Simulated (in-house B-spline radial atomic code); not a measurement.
A calculation on neutral bromine: its settings, and results tabulated from the run. Method: Dirac-Kohn-Sham relativistic LDA, spherical fractional occupations, Fermi nucleus of rms radius 4.1629 fm. Calculated with a radial B-spline atomic code at the basis-set limit.

Command:
```bash
python run_scf.py task.json out
```
Settings (nuclear radius in fm, mass in u):
```
Z                35
configuration    [Ar] 3d10 4s2 4p5
hamiltonian      dirac
method           lda_x_rel,vwn
spin_polarised   False
nucleus          fermi
rms_radius       4.1629
atomic_mass      78.91834
speed_of_light   137.035999084
```

Output (hartree, bohr):
```
 radial grid: 78 intervals, B-splines of order 8, outer radius 50 bohr

 iter        energy (Eh)    residual
    1       -2600.256861    2.45e-01
    2       -2600.456987    1.07e-01
    3       -2600.664978    1.42e-02
    4       -2600.667928    7.25e-03
    5       -2600.668096    1.62e-03
    6       -2600.668122    1.08e-03
    7       -2600.668147    2.08e-05
    8       -2600.668147    7.36e-06
    9       -2600.668147    1.13e-07

 total energy                     -2600.66815
 kinetic                            2660.6702
 electron-nucleus                  -6282.4913
 Hartree                            1107.3133
 exchange-correlation                -86.1604

 first-order corrections (not in the total)
   Gaunt                             1.4233
   retardation                      -0.1363
   frequency dependence             -0.0060
   self-energy                       0.9509
   Uehling                          -0.0962
   Wichmann-Kroll                    0.0010
   recoil                            0.0131

 orbital      occ     eigenvalue          <r>       <r^2>       <1/r>       <r^4>     <1/r^2>       r_max    small
 1s1/2      2.000      -486.7562    0.0428891   0.0024768     35.5392 1.57998e-05     2627.56     0.02801  1.60e-02
 2s1/2      2.000       -63.4038     0.189848   0.0425565      7.9314  0.00313509     273.118      0.1598  3.16e-03
 2p1/2      2.000       -57.2034     0.163047   0.0326376     7.90837  0.00214899     89.0625      0.1254  3.17e-03
 2p3/2      4.000       -55.4705     0.166932   0.0340818     7.64984  0.00232325      79.969      0.1286  3.09e-03
 3s1/2      2.000        -8.6917     0.553185    0.352343     2.59911    0.197688     45.1935      0.4854  7.63e-04
 3p1/2      2.000        -6.5246      0.55815    0.365444     2.48537    0.227007     14.2672      0.4759  7.14e-04
 3p3/2      4.000        -6.2743     0.568762    0.379298     2.42271    0.244437     12.8304      0.4846  6.93e-04
 3d3/2      4.000        -2.4872     0.588534    0.430165       2.162    0.404976     6.13058      0.4281  5.73e-04
 3d5/2      6.000        -2.4473     0.592672    0.436183     2.14559    0.416439     6.02581      0.4309  5.68e-04
 4s1/2      2.000        -0.7450      1.67182     3.21345    0.799716     16.9248     5.31988       1.413  1.15e-04
 4p1/2      1.667        -0.3068      2.06945     5.05694    0.643578     46.9789     1.28451       1.637  7.65e-05
 4p3/2      3.333        -0.2881      2.12011     5.31209    0.626888     52.0287     1.15348       1.673  7.31e-05
```


For the Dirac Hamiltonian the kinetic term is c α·p + (β - 1)c².

Run time: the run behind this took 0.91 s (wall time) on one thread (processor not recorded).
